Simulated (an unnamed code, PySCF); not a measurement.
Molecule: C₃H₈BS, net charge 0, doublet state. SMILES: [CH2]B(C)SC
Geometry: optimised at B3LYP-D3(BJ)/def2-TZVP (unnamed code).

Property: size of the dipole moment, in D. Terms: spin-orbit terms left out; open shells spin-unrestricted; non-relativistic; dispersion terms only where a functional's name holds one; 6-311+G** with 5d, 6d on Na to Ar in the unnamed code; six Cartesian d functions in 6-31G* and its kin unless marked 5d. Ab initio and DFT rows: single points at B3LYP-D3(BJ) geometries (unnamed code).

| level | program | size of the dipole moment (D) |
|---|---|---|
| SVWN5/6-31G* | unnamed code | 1.43 |
| PBE/6-31G* | unnamed code | 1.34 |
| BP86/6-31G* (5d) | PySCF | 1.33 |
| B3LYP/STO-3G | unnamed code | 0.99 |
| B3LYP/6-31G* | unnamed code | 1.27 |
| M06-2X/6-31G* (5d) | PySCF | 1.22 |
| M06-2X/6-311+G** | PySCF | 1.24 |

No value to compare with is used here. The 7 habitual levels span 0.99 (B3LYP/STO-3G) to 1.43 D (SVWN5/6-31G*).

The levels are drawn from those run, B3LYP/6-31G* more often than the rest, none by its result; left out are runs that failed, that the program found above a lower state of the same kind, or whose <S^2> lies over 0.5 above the pure value.
